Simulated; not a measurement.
Consider the formal exchange of groups at a Ga–Al bond: `[CH3][Al]([GaH2])[Br]` + `CCN` → `C[CH](N)[GaH2]` + `[CH3][AlH][Br]`.

Calculated with an electronic-structure code (gas phase, PBE0-D4/def2-TZVP geometries, no zero-point term in ΔE). CBS: MP2 limit from def2 TZ/QZ plus the TZ coupled-cluster correction, frozen cores. Functionals use def2-TZVPP. HSE06 is defined as in plane-wave codes. For Br, Ga outer-core shells are correlated without core-valence functions, which leaves a few kJ/mol of doubt a bond. Scalar relativity is left out up to krypton. Each species was taken in one conformer, which may not be the lowest. Close contacts that the SMILES don't draw, and that count in the energies: Ga···N 2.54 Å in `C[CH](N)[GaH2]`.

```csv
level,ΔE (kcal/mol),difference from CCSD(T)/CBS
PBE-D4,14.0,0.8
BLYP-D4,12.7,-0.5
HSE06-D4,15.7,2.5
ωB97X-V,14.5,1.3
HSE06,16.2,3.0
BHLYP,16.8,3.6
RPA@PBE/def2-TZVPP,13.2,0.0
CCSD(T)/def2-SVP,13.2,0.0
MP2/def2-TZVPP,12.0,-1.2
SCS-MP2/def2-QZVPP,12.9,-0.3
CCSD(T)/CBS,13.2,0
```

Largest T1 diagnostic among the species: 0.014.

From BLYP to BHLYP (50 % exact exchange), in def2-TZVPP and without D4, ΔE moves by +2.3 kcal/mol. The D4 term adds −1.2 kcal/mol with B3LYP and −0.6 kcal/mol with PBE0; it sums over pairs of atoms, weighted by their polarisabilities, and B3LYP, whose exchange is more repulsive, gets the larger term.

B3LYP here is the variant with VWN-RPA as its local correlation; programs differ in this.

CCSD(T)/CBS has its own doubt, a few kJ/mol and more with outer-core shells, so smaller differences from it don't rank the levels.

Wall times of runs on species here (7 to 12 atoms): CCSD(T)/def2-SVP single point (4 runs), 1.2 to 13 s each on 2 threads, plus one NVIDIA H100 GPU for one of the runs; PBE0-D4/def2-TZVP vibrational analysis (4 runs), 47 s to 2 min each on 2 threads, plus one NVIDIA H100 GPU for 2 of the runs. The processor was AMD EPYC 7R13 (where recorded). Some hosts and some GPUs were shared, so the times are rough. The program was a development build.
